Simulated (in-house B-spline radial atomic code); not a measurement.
The outermost shell (largest non-relativistic mean radius) with and without relativity; Dirac values are averaged over j. Computed with an all-electron radial atomic-structure program (B-spline basis): non-relativistic Hartree-Fock and Dirac-Hartree-Fock, averages of the configuration (point nuclei without relativity, finite nuclei with it).

```
ion           configuration  outermost shell  radius non-relativistic (bohr)  radius Dirac (bohr)  radius change (%)  level non-relativistic (eV)  level Dirac (eV)  spin-orbit splitting (eV)
 He                     1s2               1s                         0.92727              0.92722         -0.0054038                      -24.979            -24.98                          -
 Cr            [Ar] 3d5 4s1                ?                               ?                    ?                  ?                            ?                 ?                          ?
 Co            [Ar] 3d7 4s2                ?                               ?                    ?                  ?                            ?                 ?                          ?
 Ni            [Ar] 3d8 4s2               4s                          3.0551               3.0121            -1.4085                       -7.531           -7.6608                          -
 Pd               [Kr] 4d10               4d                          1.5331               1.5504             1.1312                       -9.143            -8.928                     0.5648
 Te       [Kr] 4d10 5s2 5p4                ?                               ?                    ?                  ?                            ?                 ?                          ?
 Ho           [Xe] 4f11 6s2               6s                          4.6567               4.3763            -6.0201                       -4.840           -5.1672                          -
 Ra                [Rn] 7s2               7s                          5.5739               5.0328             -9.707                       -4.048           -4.5233                          -
 Fl  [Rn] 5f14 6d10 7s2 7p2               7p                          3.7465                3.552            -5.1924                       -6.172           -6.5675                     4.6598
 Mc  [Rn] 5f14 6d10 7s2 7p3               7p                          3.4238                3.241            -5.3389                       -7.304           -7.9545                     6.2674
 Lv  [Rn] 5f14 6d10 7s2 7p4               7p                          3.1789                3.008            -5.3738                       -8.434            -9.352                     7.9807
```

(1) Fill in the row of Cr.

(2) Fill in the row of Co.

(3) Fill in the row of Te.

Results:

(1) outermost shell: 4s; radius non-relativistic (bohr): 3.8431; radius Dirac (bohr): 3.7938; radius change (%): -1.2821; level non-relativistic (eV): -5.647; level Dirac (eV): -5.7391.

(2) outermost shell: 4s; radius non-relativistic (bohr): 3.1441; radius Dirac (bohr): 3.1041; radius change (%): -1.2717; level non-relativistic (eV): -7.309; level Dirac (eV): -7.4214.

(3) outermost shell: 5p; radius non-relativistic (bohr): 2.7011; radius Dirac (bohr): 2.6771; radius change (%): -0.88625; level non-relativistic (eV): -9.540; level Dirac (eV): -9.5151; spin-orbit splitting (eV): 0.87551.

Time and hardware: 22 timed runs behind this took 0.02 to 3.2 s of wall time each (median 0.24 s), on one thread (processor not recorded).
